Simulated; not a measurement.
Reactions of `CCB(F)Cl`.

Gas-phase electronic energies from the program, PBE0-D4/def2-TZVP geometries. CBS: MP2 limit from def2 TZ/QZ plus the TZ coupled-cluster correction, frozen cores. This one scheme is used for every species, atoms too. DFT in def2-TZVPP. Open shells (•) are unrestricted, without spin–orbit coupling. Spin–orbit coupling would lower the free atoms: a little for B, C, Cl, F. Bonds to Br, Ga are less sure, by a few kJ/mol each and by 10 to 20 or more in all where they break to atoms, as the def2 sets lack core-valence functions. Scalar relativity is left out up to krypton. One conformer a species, not always the lowest. Close contacts that the SMILES don't draw, and that count in the energies: Cl···B 2.08 Å in `BC(C)(F)Cl`.

```tsv
reaction	MP2/CBS(def2) (kJ/mol)	r2SCAN-D4 (kJ/mol)	HF/CBS(def2) (kJ/mol)
`CCB(F)Cl` + `FC(F)(F)O[SiH3]` → `FB(Cl)OC(F)(F)F` + `CC[SiH3]`	5	-3	6
`CCB(F)Cl` + SiH₄ → `FB(Cl)C[SiH3]` + CH₄	-68	-66	-53
`CCB(F)Cl` + `[SiH3]N([SiH3])[Si]Br` → `CCB(Cl)Br` + `F[Si]N([SiH3])[SiH3]`	21	30	29
`CCB(F)Cl` + `FC(F)(F)C1=CC(C(F)(F)F)=[O+][B-](Cl)(Cl)O1` → `F[B-]1(Cl)OC(C(F)(F)F)=CC(C(F)(F)F)=[O+]1` + `CCB(Cl)Cl`	-8	-11	-10
`CCB(F)Cl` + H₂S → `CCB(F)S` + HCl	20	20	29
`CCB(F)Cl` + CH₄ → `CCB(C)F` + HCl	96	97	95
`CCB(F)Cl` → `BC(C)(F)Cl`	369	349	388
`CCB(F)Cl` + `COB[SiH2][SiH3]` → `COBB(F)Cl` + `CC[SiH2][SiH3]`	24	31	23
`CCB(F)Cl` + `C[O][Ga]([CH3])[SH]` → `CCB(F)S` + `C[O][Ga]([CH3])[Cl]`	-6	-8	-15
`CCB(F)Cl` → B• + 2 C• + Cl• + F• + 5 H•	4101	4052	3100
```

(1) Give the CCSD(T)/CBS values in the same order. (An estimate is asked.)

Largest T1 diagnostic: 0.015, for `F[B-]1(Cl)OC(C(F)(F)F)=CC(C(F)(F)F)=[O+]1`.

Answers

(1) Computed: 2, -63, 24, -9, 20, 91, 362, 25, -7, 4014 kJ/mol.

Wall times of runs on species here (2 to 17 atoms): PBE0-D4/def2-TZVPP single point (23 runs), 0.2 to 18 s each on 2 to 11 threads, plus one NVIDIA H100 GPU for 4 of the runs; PBE0-D4/def2-TZVP vibrational analysis (19 runs), 1.5 s to 3.4 min each on 2 to 4 threads, plus one NVIDIA H100 GPU for 3 of the runs. They ran on various AMD EPYC, Arm Neoverse and Intel Xeon processors (where recorded). Some hosts and some GPUs were shared with other jobs. The program was a development build.
